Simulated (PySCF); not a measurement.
TDDFT excited states: [C4HFNO2S]-

Compound: C₄HFNO₂S (charge -1).
SMILES: `Fc1csc(n1)C([O-])=O`

Method: TDDFT wB97X-D/def2-SVPD, vertical, gas phase, core orbitals frozen in the response (PySCF 2.14.0, density-fitted response routines). Isolated species at its GFN2-xTB geometry, gas phase. Torsions of this conformer, `[O:1]=[C:2]([O-:3])[c:4]1[n:5][c:6]([F:7])[cH:8][s:9]1`: O1–C2–C4–N5 0°.

| state | E (eV) | λ (nm) | f | symmetry | main configurations (H = HOMO, L = LUMO) |
| --- | --- | --- | --- | --- | --- |
| S1 | 4.18 | 296.7 | 0.0000 | – | H→L (93%) |
| S2 | 4.41 | 281.3 | 0.0001 | – | H-2→L (96%) |
| S3 | 4.90 | 252.9 | 0.0097 | A′ | H-1→L (93%) |
| S4 | 5.47 | 226.8 | 0.113 | A′ | H-3→L (91%) |
| S5 | 5.81 | 213.4 | 0.0001 | – | H-5→L (95%) |
| S6 | 5.95 | 208.5 | 0.0001 | – | H-1→L+1 (49%), H-3→L+1 (33%) |
| S7 | 6.30 | 196.9 | 0.038 | A′ | H-4→L (65%), H→L+1 (10%) |
| S8 | 6.39 | 193.9 | 0.054 | A′ | H-2→L+1 (50%), H-4→L (14%), H→L+1 (13%) |

Triplets (Tamm–Dancoff): T1 3.61 eV, H-1→L (51%), H-3→L (43%); T2 3.88 eV, H→L (66%), H-2→L (25%); T3 4.14 eV, H-2→L (68%), H→L (24%).

The lowest singlet lies at 4.18 eV (297 nm, ultraviolet) and is dark (f under 0.0005); its leading configuration is HOMO→LUMO (93%). The strongest level in the table is S4 at 5.47 eV (227 nm, f = 0.113). Löwdin shares by element: HOMO oxygen 81%, carbon 13% or more; LUMO carbon 38% or more, sulfur 22%, nitrogen 14% (atoms not listed hold the other 25%). Of the 8 states listed, 3 reach f = 0.01 and 4 stay under 0.0005. Weighted by f, the mean energy of these states is 5.82 eV. The oscillator strengths of these states sum to 0.216; summed over the whole spectrum of an exact calculation they would give the number of electrons, 74 (Thomas–Reiche–Kuhn). No computed singlet lies in the visible range (380 to 750 nm); the lowest, at 297 nm, stands 0.92 eV above its violet end (3.26 eV). No detachment energy is given for this anion; states above it aren't bound, and a finite basis only mimics them. Symmetry labels in Cs follow from the direction of the transition dipole and are given only for states with f of 0.002 or more. Singlets were solved by full linear response, triplets in the Tamm–Dancoff approximation.

Cost: the TDDFT wB97X-D/def2-SVPD run behind this (10 atoms in its input) took 95 s of wall time on one thread of AMD EPYC, with a peak memory of 0.86 GiB. The host was shared with other jobs.
